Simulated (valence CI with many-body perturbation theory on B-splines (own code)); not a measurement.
## Which ion has this spectrum?

A relativistic CI+MBPT calculation for an atom or ion with 14 electrons gives these levels (× 10³ cm⁻¹):

```tsv
J	Parity	E	g
0	even	0.00	
1	even	12838	1.48
2	even	12937	1.14
2	odd	15124	1.47
1	odd	15381	1.03
2	odd	15441	0.75
1	odd	16070	0.91
1	even	17787	0.46
2	even	17881	1.09
2	odd	18305	1.27
3	odd	18336	1.09
3	even	20598	1.32
2	even	20773	1.03
2	even	25878	1.30
```

The energies are calculated, and their last digits are not significant.

Which is it?
A. No88+
B. Es85+
C. Fm86+
D. Lr89+

C. Fm86+, ground level (3s^2 3p1/2^2) J=0.

Cost: the run behind this took 3 min of wall time on one thread of Arm Neoverse V2. The host was shared, so the time is rough.
